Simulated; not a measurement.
A short molecular-dynamics run on `N#CC1=C(c2cccnc2)C2C=CC1C2`.

```yaml
crystal:
  periodic: [false, false, false]
  atoms:
    - {symbol: N, position_ang: [-0.577077, 3.565611, -0.501780]}
    - {symbol: C, position_ang: [-0.796151, 2.436251, -0.288084]}
    - {symbol: C, position_ang: [-1.099864, 1.088515, -0.016623]}
    - {symbol: C, position_ang: [-0.253385, 0.028772, 0.167699]}
    - {symbol: C, position_ang: [1.198287, -0.026004, 0.148760]}
    - {symbol: C, position_ang: [2.011674, 1.119497, 0.289529]}
    - {symbol: C, position_ang: [3.393908, 0.975855, 0.243707]}
    - {symbol: C, position_ang: [3.935235, -0.303025, 0.061779]}
    - {symbol: N, position_ang: [3.187314, -1.401618, -0.076544]}
    - {symbol: C, position_ang: [1.864613, -1.260438, -0.029483]}
    - {symbol: C, position_ang: [-1.169946, -1.207174, 0.306674]}
    - {symbol: C, position_ang: [-1.852062, -1.412494, -1.054713]}
    - {symbol: C, position_ang: [-2.673762, -0.369289, -1.243030]}
    - {symbol: C, position_ang: [-2.543771, 0.532759, -0.007040]}
    - {symbol: C, position_ang: [-2.345984, -0.554297, 1.076987]}
    - {symbol: H, position_ang: [1.563164, 2.104775, 0.439352]}
    - {symbol: H, position_ang: [4.050118, 1.843506, 0.353625]}
    - {symbol: H, position_ang: [5.022844, -0.445189, 0.026111]}
    - {symbol: H, position_ang: [1.279949, -2.179715, -0.160088]}
    - {symbol: H, position_ang: [-0.700366, -2.090543, 0.757473]}
    - {symbol: H, position_ang: [-1.625975, -2.227246, -1.745319]}
    - {symbol: H, position_ang: [-3.275791, -0.134649, -2.122768]}
    - {symbol: H, position_ang: [-3.327328, 1.287095, 0.140380]}
    - {symbol: H, position_ang: [-2.053885, -0.144434, 2.056791]}
    - {symbol: H, position_ang: [-3.211732, -1.226512, 1.176606]}
basis:
  gaussian: {orbitals: def2-SVP}
hamiltonian: {xc: {name: revPBE}, dispersion: d3bjatm}
md: {timestep: 1 fs, n_steps: 12, ensemble: nve, temperature: 500, initial_velocities: maxwell_boltzmann, seed: 241}
scf: {omitted_lower_state_checks: [starts]}
```

```sh
$ dft run in.yaml --threads 4 --pin off --events-out ev --progress --plain --max-ram 6963MiB
```

```json
{"step": "0", "time (fs)": "0.0", "potential energy (eV)": "-16607.4918", "kinetic (eV)": "1.4865", "T (K)": "500", "conserved (eV)": "-16606.0053"}
{"step": "1", "time (fs)": "1.0", "potential energy (eV)": "-16607.3127", "kinetic (eV)": "1.3222", "T (K)": "445", "conserved (eV)": "-16605.9905"}
{"step": "2", "time (fs)": "2.0", "potential energy (eV)": "-16606.9886", "kinetic (eV)": "1.0160", "T (K)": "342", "conserved (eV)": "-16605.9726"}
{"step": "3", "time (fs)": "3.0", "potential energy (eV)": "-16606.7826", "kinetic (eV)": "0.8130", "T (K)": "273", "conserved (eV)": "-16605.9696"}
{"step": "4", "time (fs)": "4.0", "potential energy (eV)": "-16606.7498", "kinetic (eV)": "0.7726", "T (K)": "260", "conserved (eV)": "-16605.9772"}
{"step": "5", "time (fs)": "5.0", "potential energy (eV)": "-16606.7791", "kinetic (eV)": "0.7945", "T (K)": "267", "conserved (eV)": "-16605.9847"}
{"step": "6", "time (fs)": "6.0", "potential energy (eV)": "-16606.7510", "kinetic (eV)": "0.7616", "T (K)": "256", "conserved (eV)": "-16605.9894"}
{"step": "7", "time (fs)": "7.0", "potential energy (eV)": "-16606.6050", "kinetic (eV)": "0.6196", "T (K)": "208", "conserved (eV)": "-16605.9854"}
{"step": "8", "time (fs)": "8.0", "potential energy (eV)": "-16606.4337", "kinetic (eV)": "0.4659", "T (K)": "157", "conserved (eV)": "-16605.9678"}
{"step": "9", "time (fs)": "9.0", "potential energy (eV)": "-16606.4958", "kinetic (eV)": "0.5289", "T (K)": "178", "conserved (eV)": "-16605.9669"}
{"step": "10", "time (fs)": "10.0", "potential energy (eV)": "-16606.7873", "kinetic (eV)": "0.7932", "T (K)": "267", "conserved (eV)": "-16605.9940"}
{"step": "11", "time (fs)": "11.0", "potential energy (eV)": "-16606.9338", "kinetic (eV)": "0.9335", "T (K)": "314", "conserved (eV)": "-16606.0003"}
{"step": "12", "time (fs)": "12.0", "potential energy (eV)": "-16606.8160", "kinetic (eV)": "0.8326", "T (K)": "280", "conserved (eV)": "-16605.9834"}
```

Velocities are drawn at the set temperature; a run this short doesn't reach equilibrium.

Frames (Å, forces in eV/Å):

```xyz
25
time=0.0 fs
N    -0.577    3.566   -0.502    0.227    1.164   -0.224
C    -0.796    2.436   -0.288   -0.184   -0.826    0.163
C    -1.100    1.089   -0.017   -0.112    0.186   -0.016
C    -0.253    0.029    0.168    0.176   -0.163    0.049
C     1.198   -0.026    0.149   -0.200    0.016    0.018
C     2.012    1.119    0.290   -0.104    0.195    0.032
C     3.394    0.976    0.244    0.151    0.194    0.028
C     3.935   -0.303    0.062    0.261    0.052   -0.013
N     3.187   -1.402   -0.077    0.258   -0.494   -0.065
C     1.865   -1.260   -0.029   -0.215   -0.154   -0.029
C    -1.170   -1.207    0.307    0.047   -0.098    0.041
C    -1.852   -1.412   -1.055    0.174   -0.312   -0.025
C    -2.674   -0.369   -1.243   -0.250    0.218   -0.125
C    -2.544    0.533   -0.007   -0.101    0.088   -0.003
C    -2.346   -0.554    1.077   -0.074   -0.041    0.116
H     1.563    2.105    0.439   -0.073    0.165    0.023
H     4.050    1.844    0.354    0.138    0.189    0.023
H     5.023   -0.445    0.026    0.257   -0.021    0.000
H     1.280   -2.180   -0.160   -0.122   -0.181   -0.022
H    -0.700   -2.091    0.757    0.074   -0.149    0.071
H    -1.626   -2.227   -1.745    0.059   -0.166   -0.124
H    -3.276   -0.135   -2.123   -0.126    0.062   -0.169
H    -3.327    1.287    0.140   -0.140    0.131    0.026
H    -2.054   -0.144    2.057    0.053    0.077    0.197
H    -3.212   -1.227    1.177   -0.176   -0.130    0.031
25
time=1.0 fs
N    -0.581    3.562   -0.508    0.274    1.467   -0.256
C    -0.800    2.438   -0.278   -0.203   -1.040    0.122
C    -1.100    1.090   -0.015    0.023   -0.028    0.082
C    -0.247    0.031    0.170   -0.190   -0.100    0.056
C     1.201   -0.018    0.151   -0.197   -0.571   -0.017
C     2.010    1.117    0.293   -0.400    1.634    0.178
C     3.388    0.976    0.242    0.139   -0.430   -0.145
C     3.925   -0.310    0.059   -0.296    0.674    0.200
N     3.190   -1.405   -0.077   -0.031   -0.845   -0.115
C     1.874   -1.259   -0.033   -0.788    0.033   -0.048
C    -1.172   -1.209    0.314    0.119    0.077   -0.418
C    -1.850   -1.410   -1.060    0.343   -0.235    0.654
C    -2.669   -0.377   -1.245   -0.882    1.012   -0.796
C    -2.540    0.534    0.001    0.066   -0.111   -0.582
C    -2.345   -0.550    1.076   -1.725   -1.317   -0.313
H     1.565    2.144    0.440    0.285   -0.881   -0.109
H     4.046    1.829    0.322    0.399    0.569    0.122
H     4.981   -0.466    0.053    1.393   -0.045   -0.065
H     1.273   -2.166   -0.180   -0.061   -0.210   -0.005
H    -0.675   -2.088    0.731    0.011   -0.290    0.274
H    -1.639   -2.222   -1.730    0.240   -0.648   -0.553
H    -3.256   -0.126   -2.163    0.265   -0.129    0.582
H    -3.310    1.298    0.117   -0.366    0.231    0.173
H    -2.058   -0.138    2.025    0.279    0.369    1.104
H    -3.281   -1.234    1.187    1.301    0.813   -0.126
25
time=2.0 fs
N    -0.584    3.559   -0.514    0.276    1.531   -0.244
C    -0.805    2.439   -0.267   -0.170   -0.990    0.034
C    -1.100    1.092   -0.014    0.147   -0.257    0.183
C    -0.242    0.032    0.172   -0.543   -0.043    0.065
C     1.204   -0.010    0.153   -0.200   -1.103   -0.048
C     2.009    1.117    0.296   -0.492    2.630    0.250
C     3.383    0.976    0.240    0.242   -0.793   -0.273
C     3.914   -0.316    0.057   -0.397    1.198    0.365
N     3.193   -1.409   -0.078   -0.326   -1.168   -0.165
C     1.882   -1.257   -0.036   -1.362    0.122   -0.082
C    -1.173   -1.210    0.321    0.261    0.127   -0.782
C    -1.847   -1.408   -1.066    0.540   -0.335    1.116
C    -2.664   -0.385   -1.248   -1.306    1.690   -1.250
C    -2.536    0.536    0.009    0.101   -0.180   -1.096
C    -2.345   -0.548    1.074   -2.638   -1.946   -0.491
H     1.569    2.175    0.439    0.454   -1.524   -0.173
H     4.046    1.820    0.292    0.509    0.736    0.184
H     4.952   -0.487    0.078    2.076   -0.020   -0.084
H     1.265   -2.154   -0.199    0.035   -0.176    0.023
H    -0.650   -2.088    0.708   -0.111   -0.305    0.406
H    -1.650   -2.224   -1.720    0.351   -0.914   -0.786
H    -3.235   -0.118   -2.197    0.470   -0.268    1.106
H    -3.296    1.310    0.096   -0.465    0.217    0.287
H    -2.059   -0.128    2.004    0.405    0.532    1.672
H    -3.338   -1.234    1.196    2.142    1.239   -0.218
25
time=4.0 fs
N    -0.590    3.556   -0.527    0.157    1.005   -0.061
C    -0.813    2.440   -0.246    0.044   -0.196   -0.301
C    -1.100    1.095   -0.010    0.322   -0.675    0.368
C    -0.231    0.035    0.176   -1.112   -0.008    0.090
C     1.208    0.002    0.157   -0.188   -1.804   -0.086
C     2.004    1.122    0.303   -0.207    3.049    0.178
C     3.373    0.974    0.236    0.890   -0.493   -0.421
C     3.893   -0.325    0.054    1.686    1.498    0.681
N     3.198   -1.419   -0.080   -0.803   -1.547   -0.240
C     1.895   -1.254   -0.044   -2.325    0.103   -0.171
C    -1.175   -1.213    0.332    0.691   -0.072   -1.206
C    -1.841   -1.405   -1.073    0.922   -1.297    1.069
C    -2.659   -0.395   -1.257   -1.343    2.389   -1.225
C    -2.529    0.539    0.021   -0.207    0.097   -1.874
C    -2.351   -0.547    1.070   -2.607   -1.495    0.769
H     1.592    2.190    0.433    0.283   -1.533   -0.123
H     4.060    1.822    0.238    0.119    0.266    0.259
H     4.953   -0.529    0.128    1.007    0.391   -0.178
H     1.252   -2.136   -0.238    0.230   -0.048    0.095
H    -0.605   -2.095    0.673   -0.499   -0.026    0.497
H    -1.662   -2.252   -1.722    0.302   -0.362   -0.385
H    -3.177   -0.111   -2.232    0.298   -0.286    1.212
H    -3.281    1.341    0.062   -0.275   -0.167    0.433
H    -2.051   -0.093    2.009    0.110    0.044    0.893
H    -3.386   -1.197    1.206    2.506    1.167   -0.275
25
time=5.0 fs
N    -0.593    3.556   -0.533    0.063    0.554    0.091
C    -0.818    2.439   -0.235    0.192    0.371   -0.519
C    -1.099    1.095   -0.008    0.360   -0.809    0.440
C    -0.228    0.037    0.179   -1.292   -0.048    0.106
C     1.211    0.006    0.159   -0.159   -1.908   -0.085
C     2.002    1.128    0.307    0.130    2.388    0.039
C     3.369    0.972    0.234    1.244   -0.078   -0.468
C     3.883   -0.328    0.053    3.006    1.318    0.848
N     3.200   -1.426   -0.082   -0.926   -1.516   -0.250
C     1.898   -1.252   -0.047   -2.598    0.066   -0.208
C    -1.176   -1.215    0.337    0.855   -0.180   -1.302
C    -1.836   -1.405   -1.076    0.964   -1.793    0.789
C    -2.658   -0.397   -1.263   -0.933    2.307   -0.694
C    -2.525    0.540    0.025   -0.419    0.290   -2.119
C    -2.358   -0.548    1.069   -1.865   -0.727    1.623
H     1.607    2.175    0.428   -0.029   -0.878   -0.022
H     4.069    1.829    0.214   -0.198   -0.130    0.304
H     4.972   -0.546    0.150   -0.003    0.653   -0.289
H     1.248   -2.127   -0.256    0.269   -0.023    0.125
H    -0.588   -2.100    0.663   -0.672    0.135    0.506
H    -1.664   -2.273   -1.731    0.222    0.181    0.011
H    -3.143   -0.112   -2.231   -0.033   -0.145    0.766
H    -3.278    1.355    0.050   -0.108   -0.406    0.477
H    -2.044   -0.073    2.027   -0.158   -0.384    0.069
H    -3.374   -1.161    1.208    2.091    0.764   -0.237
25
time=6.0 fs
N    -0.596    3.556   -0.540   -0.033    0.100    0.254
C    -0.822    2.439   -0.226    0.338    0.900   -0.737
C    -1.098    1.095   -0.005    0.362   -0.861    0.490
C    -0.225    0.039    0.181   -1.387   -0.130    0.125
C     1.213    0.008    0.161   -0.121   -1.839   -0.068
C     1.999    1.136    0.311    0.590    1.140   -0.161
C     3.366    0.971    0.231    1.460    0.296   -0.500
C     3.876   -0.329    0.053    3.890    1.025    0.972
N     3.201   -1.433   -0.083   -0.962   -1.310   -0.233
C     1.900   -1.250   -0.051   -2.675    0.039   -0.230
C    -1.176   -1.217    0.340    0.901   -0.209   -1.346
C    -1.831   -1.406   -1.078    0.840   -2.010    0.544
C    -2.658   -0.397   -1.269   -0.284    1.939    0.156
C    -2.522    0.542    0.028   -0.581    0.395   -2.255
C    -2.366   -0.551    1.068   -0.544    0.290    2.099
H     1.623    2.151    0.423   -0.476    0.209    0.120
H     4.077    1.834    0.193   -0.437   -0.434    0.352
H     4.991   -0.556    0.169   -0.763    0.831   -0.399
H     1.247   -2.119   -0.273    0.246   -0.047    0.141
H    -0.578   -2.104    0.658   -0.770    0.228    0.517
H    -1.663   -2.293   -1.739    0.161    0.624    0.328
H    -3.110   -0.114   -2.223   -0.471    0.086    0.029
H    -3.277    1.365    0.044    0.017   -0.571    0.499
H    -2.038   -0.057    2.046   -0.368   -0.715   -0.583
H    -3.342   -1.118    1.207    1.065    0.024   -0.113
25
time=8.0 fs
N    -0.601    3.556   -0.552   -0.174   -0.514    0.517
C    -0.830    2.442   -0.208    0.544    1.477   -1.063
C    -1.096    1.093    0.001    0.275   -0.650    0.517
C    -0.222    0.041    0.186   -1.304   -0.394    0.170
C     1.216    0.009    0.164   -0.099   -1.302    0.002
C     1.996    1.154    0.318    1.346   -1.482   -0.538
C     3.363    0.968    0.223    1.339    0.606   -0.486
C     3.872   -0.331    0.055    4.040    0.305    1.006
N     3.201   -1.451   -0.086   -0.852   -0.456   -0.126
C     1.897   -1.246   -0.060   -2.234   -0.007   -0.230
C    -1.173   -1.220    0.344    0.583    0.026   -1.326
C    -1.819   -1.413   -1.080    0.206   -1.442    0.393
C    -2.657   -0.394   -1.281    1.051    0.856    1.760
C    -2.517    0.546    0.027   -0.665    0.173   -2.213
C    -2.381   -0.553    1.073    3.728    2.795    1.617
H     1.636    2.122    0.418   -1.207    2.167    0.346
H     4.080    1.830    0.162   -0.468   -0.508    0.413
H     5.003   -0.552    0.196   -1.196    0.854   -0.514
H     1.251   -2.105   -0.302    0.035   -0.211    0.129
H    -0.580   -2.105    0.662   -0.675    0.130    0.561
H    -1.657   -2.312   -1.744    0.149    0.863    0.489
H    -3.061   -0.113   -2.215   -1.128    0.497   -1.285
H    -3.272    1.368    0.045    0.021   -0.547    0.467
H    -2.039   -0.048    2.064   -0.490   -0.898   -1.014
H    -3.265   -1.042    1.205   -2.822   -2.337    0.407
25
time=9.0 fs
N    -0.604    3.556   -0.557   -0.204   -0.588    0.580
C    -0.833    2.445   -0.200    0.581    1.428   -1.133
C    -1.094    1.091    0.005    0.197   -0.383    0.490
C    -0.223    0.042    0.189   -1.131   -0.554    0.191
C     1.218    0.007    0.166   -0.150   -0.929    0.045
C     1.996    1.162    0.321    1.187   -1.526   -0.574
C     3.364    0.968    0.219    1.040    0.489   -0.436
C     3.875   -0.331    0.057    3.360   -0.020    0.907
N     3.200   -1.461   -0.088   -0.748    0.102   -0.046
C     1.893   -1.244   -0.064   -1.791   -0.075   -0.219
C    -1.171   -1.222    0.344    0.290    0.240   -1.283
C    -1.813   -1.418   -1.081   -0.194   -0.757    0.515
C    -2.656   -0.391   -1.285    1.326    0.496    1.741
C    -2.515    0.548    0.024   -0.598   -0.127   -2.063
C    -2.385   -0.552    1.078    4.466    3.047    1.046
H     1.626    2.134    0.419   -1.037    1.805    0.308
H     4.074    1.821    0.152   -0.249   -0.265    0.411
H     4.992   -0.537    0.203   -0.866    0.704   -0.496
H     1.254   -2.100   -0.315   -0.100   -0.296    0.113
H    -0.591   -2.103    0.672   -0.510   -0.026    0.585
H    -1.652   -2.309   -1.739    0.193    0.635    0.322
H    -3.051   -0.107   -2.226   -1.044    0.444   -1.121
H    -3.270    1.361    0.052   -0.097   -0.365    0.415
H    -2.047   -0.056    2.059   -0.383   -0.734   -0.776
H    -3.257   -1.032    1.208   -3.538   -2.744    0.478
25
time=10.0 fs
N    -0.608    3.555   -0.563   -0.201   -0.494    0.586
C    -0.836    2.449   -0.193    0.573    1.150   -1.131
C    -1.092    1.089    0.009    0.102   -0.033    0.438
C    -0.224    0.043    0.192   -0.887   -0.712    0.207
C     1.220    0.005    0.168   -0.240   -0.531    0.088
C     1.997    1.168    0.323    0.689   -0.778   -0.516
C     3.365    0.967    0.215    0.646    0.225   -0.360
C     3.881   -0.331    0.060    2.208   -0.258    0.730
N     3.199   -1.470   -0.090   -0.627    0.677    0.042
C     1.887   -1.242   -0.069   -1.283   -0.210   -0.213
C    -1.169   -1.224    0.343   -0.009    0.443   -1.206
C    -1.807   -1.424   -1.081   -0.586    0.085    0.749
C    -2.654   -0.387   -1.288    1.311    0.323    1.146
C    -2.514    0.551    0.019   -0.496   -0.474   -1.848
C    -2.386   -0.548    1.083    2.906    1.891    0.466
H     1.607    2.165    0.424   -0.532    0.647    0.184
H     4.065    1.809    0.146    0.077    0.108    0.388
H     4.972   -0.516    0.204   -0.157    0.461   -0.420
H     1.256   -2.098   -0.327   -0.208   -0.332    0.104
H    -0.607   -2.101    0.687   -0.321   -0.184    0.590
H    -1.645   -2.300   -1.732    0.262    0.223    0.021
H    -3.051   -0.096   -2.249   -0.712    0.214   -0.401
H    -3.268    1.351    0.064   -0.252   -0.127    0.345
H    -2.058   -0.071    2.046   -0.158   -0.398   -0.216
H    -3.283   -1.048    1.216   -2.107   -1.915    0.228
25
time=12.0 fs
N    -0.614    3.553   -0.572   -0.114    0.094    0.438
C    -0.840    2.460   -0.182    0.454    0.102   -0.940
C    -1.088    1.084    0.018   -0.121    0.735    0.299
C    -0.229    0.042    0.198   -0.294   -0.954    0.229
C     1.222    0.000    0.172   -0.468    0.269    0.163
C     2.000    1.180    0.327   -0.306    0.478   -0.393
C     3.369    0.967    0.205   -0.039   -0.251   -0.166
C     3.896   -0.332    0.067   -0.726   -0.510    0.244
N     3.195   -1.487   -0.094   -0.357    1.701    0.206
C     1.873   -1.239   -0.079   -0.312   -0.681   -0.223
C    -1.164   -1.226    0.338   -0.440    0.540   -0.804
C    -1.796   -1.436   -1.080   -1.203    1.603    1.184
C    -2.646   -0.380   -1.291    1.019    0.136   -0.213
C    -2.513    0.554    0.006   -0.416   -0.974   -1.232
C    -2.382   -0.536    1.094   -1.140   -1.243   -1.222
H     1.558    2.232    0.438    0.478   -1.425   -0.052
H     4.054    1.793    0.145    0.633    0.739    0.316
H     4.939   -0.463    0.196    1.760   -0.117   -0.177
H     1.253   -2.104   -0.348   -0.250   -0.181    0.140
H    -0.647   -2.104    0.735   -0.075   -0.226    0.428
H    -1.622   -2.280   -1.719    0.384   -0.608   -0.594
H    -3.069   -0.070   -2.297    0.025   -0.296    1.126
H    -3.273    1.330    0.096   -0.415    0.222    0.154
H    -2.082   -0.108    2.022    0.421    0.496    1.411
H    -3.376   -1.122    1.236    1.503    0.349   -0.324
```

Run time 97 s (4 threads of Arm Neoverse V1 on a shared host).
